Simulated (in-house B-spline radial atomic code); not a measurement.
# Ac: [Xe] 4f14 5d10 6s2 (6p1/2)1 (6p3/2)4 (6d3/2)1 7s2 (7g7/2)1 (an excited or competing configuration)

Level of theory: Dirac-Hartree-Fock, average of the jj configuration, Fermi nucleus of rms radius 5.66974 fm; calculated with a B-spline radial code for spherical atoms.

Effective charges: Z_r = [3n² - l(l+1)]/(2<r>) from the radius, Z_e = n√(-2ε) from the energy, and Slater's rules. Values are occupation-weighted means over j. An effective charge above Z reflects the relativistic contraction of the inner shells.

```
shell  electrons    ε (eV)  <r> (bohr)     Z_r    Z_e  Slater
   1s          2   -107530     0.01433  104.66  88.90   88.70
   2s          2    -20020     0.05943  100.96  76.72   84.85
   2p          6    -17086     0.05492   91.05  70.87   84.85
   3s          2   -5080.4      0.1544   87.41  57.97   77.75
   3p          6   -4233.6      0.1573   79.49  52.92   77.75
   3d         10   -3340.6      0.1443   72.75  47.01   67.85
   4s          2   -1314.1      0.3373   71.15  39.31   61.25
   4p          6   -1028.9      0.3595   63.98  34.78   61.25
   4d         10   -692.13      0.3763   55.81  28.53   49.85
   4f         14   -343.51      0.3784   47.57  20.10   38.45
   5s          2   -303.54      0.7191   52.15  23.62   31.35
   5p          6   -213.49       0.803   45.45  19.81   31.35
   5d         10   -102.71      0.9591   35.97  13.74   17.85
   6s          2   -58.493       1.604   33.67  12.44   11.60
   6p          5   -33.645       1.952   27.15   9.44   11.60
   6d          1   -11.537       2.951   17.28   5.52    4.00
   7s          2   -10.686       3.976   18.49   6.20    3.85
   7g          1  -0.27772       63.48    1.00   1.00       -
```

The least bound orbital is 7g7/2 at -0.2777 eV, and it is also the most diffuse (<r> = 63.48 bohr). The part-filled 6p shell lies below the filled 7s shell in orbital energy.

For the 1s electron the small component carries 11.8 % of the norm, the zero-frequency Breit interaction raises the level by 455.1 eV, self-energy by 306.4 eV, and vacuum polarisation lowers it by 72.86 eV.

Cost: the calculation behind this took 8.7 s of wall time on one thread (processor not recorded).
